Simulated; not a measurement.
Results of a calculation; reference values are marked as such.
The hassium ion Hs38+ is in [Xe] 4f14 5d(3/2: 2, 5/2: 0). Level of theory: Dirac Kohn-Sham, BLYP, spin-unpolarised, spherical densities, finite nucleus; Fermi nuclear charge, rms radius of each element as measured or else 0.836 A^(1/3) + 0.57 fm (a radial shooting solver on a logarithmic mesh with Libxc functionals). Sub-shells are occupied by j as written (lower j first in brackets). One electron is removed from 5d3/2, 5p1/2, 5s1/2, 5p3/2 in turn, with full relaxation. Which removal costs least, and what does each cost?

Answer. 5d3/2 1339.6 eV; 5p3/2 1493.3 eV; 5p1/2 1696.2 eV; 5s1/2 1796.6 eV. The 5d3/2 electron leaves first.

Run times: 5 timed runs behind this needed 0.17 to 0.21 s of wall time each (median 0.17 s), on one thread (processor not recorded).
